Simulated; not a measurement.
One change: `C[CH]([SiH3])[SnH3]` becomes `CC([SiH3])BF`.

PBE0-D4/def2-TZVP geometries, multiplicity 1. Each molecule was computed in one conformer, which needn't be the lowest.

Elements past krypton have def2 core potentials.

```
                                          property  `C[CH]([SiH3])[SnH3]`
  size of the dipole moment (B3LYP/def2-TZVPP) / D                   0.95
                HOMO energy (PBE0/def2-TZVPP) / eV                  -7.76
               HOMO–LUMO gap (PBE/def2-TZVPP) / eV                   5.91
             HOMO–LUMO gap (B3LYP/def2-TZVPP) / eV                   7.37
               HOMO energy (B3LYP/def2-TZVPP) / eV                  -7.57
size of the dipole moment (ωB97M-V/def2-TZVPP) / D                   0.92
```

(1) Give the same properties after the change, and the shifts. (Best estimate.)

## Answers

(1) The program gave:
```
                                          property  `CC([SiH3])BF`  shift
  size of the dipole moment (B3LYP/def2-TZVPP) / D            1.45   0.50
                HOMO energy (PBE0/def2-TZVPP) / eV           -8.40  -0.64
               HOMO–LUMO gap (PBE/def2-TZVPP) / eV            5.30  -0.61
             HOMO–LUMO gap (B3LYP/def2-TZVPP) / eV            7.19  -0.18
               HOMO energy (B3LYP/def2-TZVPP) / eV           -8.20  -0.63
size of the dipole moment (ωB97M-V/def2-TZVPP) / D            1.42   0.50
```

With PBE0 the HOMO falls by 0.64 eV and the LUMO falls by 0.82 eV, so the gap narrows by about 0.18 eV. PBE moves the HOMO by -0.40 eV and ωB97M-V by -0.77 eV. Dipoles are sizes alone; their direction can turn.

B3LYP here is the variant with VWN-RPA as its local correlation; programs differ in this.

Positive LUMOs are unbound, so they and the gaps depend on the basis.

Wall times of runs on species here (13 to 14 atoms): PBE0-D4/def2-TZVPP single point (2 runs), 3 to 3.2 s each on 2 to 4 threads, plus one NVIDIA H100 GPU for one of the runs; PBE0-D4/def2-TZVP vibrational analysis, 2.5 min on 4 threads. They ran on AMD EPYC 7R13 or Intel Xeon 6975P-C. The hosts and some GPUs were shared, so the times are rough. The program was a development build.
